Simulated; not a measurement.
C₆H₁₆BN, SMILES `CC(C)B(N)C(C)C` at its PBE0-D4/def2-TZVP geometry, where that method's forces vanish. The species carries charge 0 and has multiplicity 1.

```json
{"atom": "C1", "x (Å)": "2.368", "y (Å)": "-0.054", "z (Å)": "0.738"}
{"atom": "C2", "x (Å)": "0.966", "y (Å)": "-0.554", "z (Å)": "0.404"}
{"atom": "C3", "x (Å)": "0.536", "y (Å)": "-1.627", "z (Å)": "1.410"}
{"atom": "B4", "x (Å)": "-0.133", "y (Å)": "0.595", "z (Å)": "0.348"}
{"atom": "N5", "x (Å)": "-0.085", "y (Å)": "1.638", "z (Å)": "1.277"}
{"atom": "C6", "x (Å)": "-1.277", "y (Å)": "0.609", "z (Å)": "-0.753"}
{"atom": "C7", "x (Å)": "-0.661", "y (Å)": "1.024", "z (Å)": "-2.093"}
{"atom": "C8", "x (Å)": "-2.000", "y (Å)": "-0.727", "z (Å)": "-0.901"}
{"atom": "H9", "x (Å)": "2.411", "y (Å)": "0.386", "z (Å)": "1.741"}
{"atom": "H10", "x (Å)": "3.095", "y (Å)": "-0.872", "z (Å)": "0.726"}
{"atom": "H11", "x (Å)": "2.711", "y (Å)": "0.707", "z (Å)": "0.032"}
{"atom": "H12", "x (Å)": "1.009", "y (Å)": "-1.032", "z (Å)": "-0.583"}
{"atom": "H13", "x (Å)": "1.252", "y (Å)": "-2.455", "z (Å)": "1.432"}
{"atom": "H14", "x (Å)": "0.481", "y (Å)": "-1.214", "z (Å)": "2.422"}
{"atom": "H15", "x (Å)": "-0.445", "y (Å)": "-2.045", "z (Å)": "1.174"}
{"atom": "H16", "x (Å)": "-0.775", "y (Å)": "2.369", "z (Å)": "1.310"}
{"atom": "H17", "x (Å)": "0.639", "y (Å)": "1.737", "z (Å)": "1.967"}
{"atom": "H18", "x (Å)": "-2.024", "y (Å)": "1.369", "z (Å)": "-0.484"}
{"atom": "H19", "x (Å)": "-0.183", "y (Å)": "2.006", "z (Å)": "-2.037"}
{"atom": "H20", "x (Å)": "0.099", "y (Å)": "0.305", "z (Å)": "-2.416"}
{"atom": "H21", "x (Å)": "-1.421", "y (Å)": "1.067", "z (Å)": "-2.880"}
{"atom": "H22", "x (Å)": "-1.303", "y (Å)": "-1.527", "z (Å)": "-1.169"}
{"atom": "H23", "x (Å)": "-2.503", "y (Å)": "-1.025", "z (Å)": "0.023"}
{"atom": "H24", "x (Å)": "-2.758", "y (Å)": "-0.680", "z (Å)": "-1.690"}
```

(1) For each bond, give half the difference of the two atoms' forces along it (eV/Å; positive pushes the atoms apart) under PBE-D4, r2SCAN-D4, B3LYP-D4, ωB97M-V in def2-TZVPP. (An estimate is asked.)

## Answers

(1) Computed: 
```
  bond  length (Å)  PBE-D4  r2SCAN-D4  B3LYP-D4  ωB97M-V
 C1–H9       1.096    0.12      -0.03     -0.06    -0.07
C1–H10       1.095    0.11      -0.03     -0.07    -0.08
C1–H11       1.093    0.09      -0.03     -0.08    -0.07
C2–H12       1.098    0.13      -0.04     -0.12    -0.12
C3–H15       1.092    0.09      -0.04     -0.09    -0.06
 B4–N5       1.397    0.05       0.11      0.05     0.13
 B4–C6       1.588   -0.11      -0.08     -0.06    -0.05
N5–H16       1.006    0.21       0.00     -0.02    -0.05
C6–H18       1.099    0.13      -0.03     -0.10    -0.12
C7–H19       1.093    0.09      -0.04     -0.08    -0.06
C7–H20       1.095    0.11      -0.03     -0.07    -0.06
C8–H22       1.094    0.11      -0.03     -0.07    -0.06
C8–H23       1.093    0.09      -0.03     -0.08    -0.07
C8–H24       1.095    0.11      -0.03     -0.07    -0.08
```

B3LYP here is the variant with VWN-RPA as its local correlation; programs differ in this.

Wall times of runs on this molecule (24 atoms): PBE-D4/def2-TZVPP single point, 3.1 s; PBE0-D4/def2-TZVPP single point, 3.4 s; B97M-V/def2-TZVPP single point, 4.1 s; r2SCAN-D4/def2-TZVPP single point, 5.5 s; wB97M-V/def2-TZVPP single point, 8 s; PBE0-D4/def2-TZVP relaxation, 28 s. They ran on one NVIDIA H100 GPU, with 4 threads of AMD EPYC 7R13. The hosts and some GPUs were shared with other jobs. The program was a development build.
